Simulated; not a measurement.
Saddle point of C₃H₈BN, singlet (CH₅B ([BH2][CH3]) + C₂H₃N (CC#N) → C₃H₈BN ([BH2][N][C]([CH3])[CH3]); bonds formed: C2–C6; dative contacts that become bonds: B1–N5; bonds broken: B1–C2), PBE0-D4/def2-TZVP structure:

| atom | x (Å) | y (Å) | z (Å) |
| --- | --- | --- | --- |
| B1 | -0.9371 | -0.8541 | 0.9783 |
| C2 | -0.3248 | 0.8586 | 0.7187 |
| H3 | -2.1199 | -0.7285 | 0.8271 |
| H4 | -0.4846 | -1.1178 | 2.0569 |
| N5 | -0.2858 | -1.7223 | -0.1615 |
| C6 | 0.1739 | -0.6383 | -0.4324 |
| C7 | 1.0566 | 0.0144 | -1.4168 |
| H8 | -0.9316 | 1.1106 | 1.5885 |
| H9 | -0.6882 | 1.4660 | -0.1092 |
| H10 | 0.7051 | 1.1158 | 0.9617 |
| H11 | 1.9071 | 0.4933 | -0.9308 |
| H12 | 0.5154 | 0.7679 | -1.9905 |
| H13 | 1.4140 | -0.7657 | -2.0903 |

Energies are electronic, without zero-point energy. Barriers and step energies count from the start structure reached by relaxing down the imaginary mode; all methods use the PBE0-D4 structures, on which another method's saddle can fall below an end. Basis: def2-TZVPP, with def2-QZVPP for the basis limit; cores frozen in the correlated methods. B3LYP uses VWN-RPA correlation. Extrapolation: Hartree–Fock as exp(−7.88 √X), correlation as X^−2.97.

```csv
method,barrier (kJ/mol),step energy (kJ/mol)
SPW92,?,-86.8
PBE-D4,?,-76.9
BLYP-D4,165.6,-76.4
r2SCAN-D4,148.3,-78.9
B97M-V,156.4,-79.1
PBE0-D4,147.4,-83.0
B3LYP-D4,167.2,-81.6
r2SCAN0-D4,149.3,-83.7
BHLYP-D4,173.0,-87.8
CAM-B3LYP-D4,168.4,-84.3
wB97X-V,151.3,-82.6
wB97M-V,?,-79.1
B2PLYP,168.7,-70.5
PBE-QIDH,152.2,-75.0
RPA on PBE,144.4,-73.6
HF,198.3,-84.6
MP2,157.7,-57.5
CCSD,166.8,-70.3
CCSD(T),157.1,-69.0
```

Fill in the withheld barriers. (An estimate is asked for; the value comes from the calculation.)

The calculation gives: PBE-D4 145.5; SPW92 137.6; wB97M-V 149.6 kJ/mol. Each is the energy of the saddle less that of the start structure, by the same method.

For comparison, the barrier by CCSD(T) at an estimated basis limit (MP2 extrapolated from triple and quadruple zeta, plus CCSD(T) − MP2 in triple zeta) is 154.8 kJ/mol.

The T1 diagnostic stays at or below 0.015. The start structure is not quite a true minimum (one mode of 26i cm⁻¹).

Labels in which every atom is bracketed show which atoms are joined, not bond orders.

For scale, one of the runs: CCSD(T)/def2-TZVPP, 267 basis functions, launched by `dft run in.yaml --threads 4 --pin off --events-out ev --progress --plain --max-ram 9574MiB`. Hardware: 4 CPU threads of an Arm Neoverse V2, shared host. Wall time 2.3 min; peak host memory 7.1 GiB.
